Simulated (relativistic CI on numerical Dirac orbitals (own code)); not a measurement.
# Slater and spin-orbit integrals, U LXXXVI

Calculated at this level of theory: Dirac-Coulomb-Breit CI, separate exchange-only KLI orbitals for each configuration, QED by a radiative potential, unscaled Slater integrals (own radial code, finite nucleus).

Slater integrals F^k, G^k are unscaled and averaged over j, outside the closed core 1s2; ζ comes from projecting the Hamiltonian with its Breit term on Σ l·s of the shell.

- 2s2.2p3: F^2(2p,2p) = 1.8096e+06, ζ(2p) = 2.1534e+07 cm⁻¹; <r>(2p) = 0.0508, <r^2>(2p) = 0.003185 (bohr units).
- 2s.2p4: F^2(2p,2p) = 1.8085e+06, G^1(2s,2p) = 2.01e+06, ζ(2p) = 2.1511e+07 cm⁻¹; <r>(2s) = 0.05514, <r^2>(2s) = 0.003661, <r>(2p) = 0.05083, <r^2>(2p) = 0.003189 (bohr units).
- 2p5: ζ(2p) = 2.1489e+07 cm⁻¹; <r>(2p) = 0.05087, <r^2>(2p) = 0.003195 (bohr units).

Averages of the first 10 configurations, taken without configuration mixing, which lowers the lowest level and can move excited configurations by several eV; other configurations of the list can lie among them:

```
Configuration  Parity  States  Average energy above the lowest level (eV)
      2s2.2p3     odd      20                                      3988.2
       2s.2p4    even      30                                      7185.0
          2p5     odd       6                                     10465.6
   2s2.2p2.3s    even      30                                     18839.5
   2s2.2p2.3p     odd      90                                     19778.9
       2p4.3s    even      30                                     25236.2
   2s2.2p2.3d    even     150                                     20461.9
       2p4.3p     odd      90                                     26157.0
       2p4.3d    even     150                                     26841.0
    2s.2p3.3s     odd      80                                     21995.8
```

Cost: the calculation behind this needed 1.1 s of wall time on one thread (processor not recorded).
